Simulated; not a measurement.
The numbers below are computed, except where a source is named.
Mean orbital radii <r> (bohr) of the radon ion Rn+, [Hg] 6p5, of relativity; Dirac values are averaged over j with weights 2j + 1. Spin-unpolarised spherical Kohn-Sham, BLYP, point nucleus unless stated (finite: rms radius 5.6915 fm), a radial shooting solver on a logarithmic mesh with Libxc functionals. A level marked "c x" has the speed of light scaled by that factor and shares open shells by 2j + 1; other Dirac levels either fill j = l - 1/2 first or share by 2j + 1.

| shell | non-rel. |
|---|---|
| 3s | 0.1849 |
| 3p | 0.1757 |
| 3d | 0.1527 |
| 4s | 0.4003 |
| 4p | 0.4014 |
| 4d | 0.4018 |
| 4f | 0.3994 |
| 5s | 0.8594 |
| 5p | 0.9088 |
| 5d | 1.062 |
| 6s | 2.062 |
| 6p | 2.413 |

Give the values at the level "Dirac, c x 1.5".

Answer. 
shell  Dirac, c x 1.5  change of magnitude (%)
3s             0.1755                    -5.09
3p             0.1709                    -2.71
3d             0.1517                    -0.66
4s             0.3819                    -4.60
4p             0.3921                    -2.32
4d             0.4004                    -0.35
4f             0.4027                    +0.84
5s             0.8218                    -4.38
5p             0.8910                    -1.96
5d              1.067                    +0.56
6s              1.970                    -4.44
6p              2.385                    -1.13

Cost: of two timed runs behind this, the shorter took 0.14 s of wall time and the longer 0.2 s, on one thread (processor not recorded).
